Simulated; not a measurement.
Results of a calculation; reference values are marked as such.
Trend from Sc4+ to Lr4+: ionisation energy by Delta-SCF between NIST ground configurations, and size. Code: a radial shooting solver on a logarithmic mesh with Libxc functionals. Model: Dirac Kohn-Sham, PBE, spin-unpolarised, spherical densities, point nucleus; open shells are shared between the two j in proportion to 2j + 1.

species  configuration  configuration of the ion  IE (eV)  NIST (eV)       kind   -e(HOMO) (eV)  outermost  <r> outermost (bohr)
Sc4+      [Ne] 3s2 3p5              [Ne] 3s2 3p4   93.211      91.95  semi-emp.  83.183 (3p3/2)      3p3/2                  1.09
Lu4+         [Xe] 4f13                 [Xe] 4f12   69.090       66.8  semi-emp.  56.753 (4f7/2)      5p3/2                  1.35
Lr4+         [Rn] 5f13                 [Rn] 5f12   63.873         56     theory  53.392 (5f7/2)      6p3/2                  1.51

Reference values: NIST Atomic Spectra Database (exp. = measured, semi-emp. = semi-empirical, theory = theoretical value adopted there). Spin polarisation and multiplet splitting are left out, so open shells lie too high by an amount that depends on their filling. Sharing an open shell by 2j + 1 raises it above the true ground level by a part of the spin-orbit splitting, which enters the differences from NIST.

Beside tabulated values, note that spin-unpolarised runs miss the spin-polarisation part of the exchange energy of open shells.

Cost: 6 timed runs behind this needed 0.04 to 0.16 s of wall time each (median 0.11 s), on one thread (processor not recorded).
